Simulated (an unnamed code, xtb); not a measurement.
**Relaxing a trial structure of CBF2+**

The starting geometry of this gas-phase singlet has its atoms placed at random.

```xyz
4

C    -0.5681   -1.7164   -0.2824
B     0.1769    0.0796    0.8532
F    -0.8819   -0.5957   -0.9615
F     0.0232   -1.0541   -1.3874
```

Task: One run relaxed it with r2SCAN-D4/def2-SVP. What is a likely outcome?

Result: It ends as a structure given below by its coordinates. Distances that change by over a tenth: C1–B2 (2.25 → 1.89 Å), C1–F4 (1.42 → 1.25 Å). Contacts that open: F3–F4 (1.10 → 2.10 Å).

The energy falls by 18.69 eV over 13 steps:

```tsv
step	E − E(last) (eV)
1	18.687
2	12.427
4	4.711
5	2.162
6	0.463
8	0.055
9	0.017
10	0.002
12	0.000
13	0.000
```

Final geometry (Å):

```xyz
4

C    -0.3883   -0.9851   -0.5126
B     0.2675   -0.1949    1.0712
F    -1.5256   -0.6898   -0.9479
F     0.3966   -1.4168   -1.3887
```

From the same start GFN2-xTB ends elsewhere, differing in C1–F3 (2.64 against 1.25 Å here), B2–F3 (1.24 against 2.75 Å here).

From so rough a start the end depends on the optimiser's path, so another program may land elsewhere. The end wasn't checked by frequencies. Run with the unnamed code, 11 s on 1 thread of Intel(R) Xeon(R) 6975P-C (Granite Rapids), with other jobs on the host.
